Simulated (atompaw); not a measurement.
How hard is this radium PAW (atompaw) potential?

radium, PAW, made with atompaw 4.2.0.5 (PBE, scalar-relativistic). Core [Xe] 4f14 5d10, reference 6s2 6p6 6d0 7s2 7p0. Waves: 6s (bound); 7s (bound); 6p (bound); 7p (bound, empty); 6d (bound, empty); 6d channel at 0.55 Ry. Local part: bessel scheme, radius 2.90 bohr. Core correction: smooth core density matched at 2.85 bohr. Augmentation charge: sinc compensation charge, radius 2.75 bohr; PAW radius 3.00 bohr; waves and projectors: bloechl.

The pseudo-atom Hamiltonian at the reference potential is diagonalised in spherical Bessel functions j_l(qr) that vanish at 20 bohr, with q² up to the cutoff. All-electron valence levels (Ry): 6s -2.5699, 7s -0.2412, 6p -1.2186, 7p -0.0741, 6d -0.0964.

How do the lowest levels (Ry) of each channel move with the cutoff, and are there ghosts?

```tsv
cutoff (Ry)	s #1	s #2	s #3	p #1	p #2	p #3	d #1	f #1	f #2	Σ f·Δε (mRy)
8	-2.5604	-0.2412	0.0018	-1.2024	-0.0728	0.0532	-0.0961	0.0833	0.1877	116.4
10	-2.5674	-0.2412	0.0018	-1.2134	-0.0736	0.0528	-0.0964	0.0833	0.1877	36.1
12	-2.5693	-0.2412	0.0018	-1.2171	-0.0739	0.0527	-0.0964	0.0833	0.1877	10.1
18	-2.5699	-0.2412	0.0018	-1.2185	-0.0740	0.0527	-0.0964	0.0833	0.1877	0.3
21	-2.5699	-0.2412	0.0018	-1.2186	-0.0740	0.0527	-0.0964	0.0833	0.1877	0.0
25	-2.5699	-0.2412	0.0018	-1.2186	-0.0740	0.0527	-0.0964	0.0833	0.1877	0.0
400	-2.5699	-0.2412	0.0018	-1.2186	-0.0740	0.0527	-0.0964	0.0833	0.1877	0.0
```

Result: no extra level below or beside the all-electron valence levels (s, p, d, f tested); 10 mRy is reached at 15 Ry and 1 mRy at 18 Ry.

Timing: the atompaw run behind this needed 26 s (wall time) on one thread (processor not recorded).
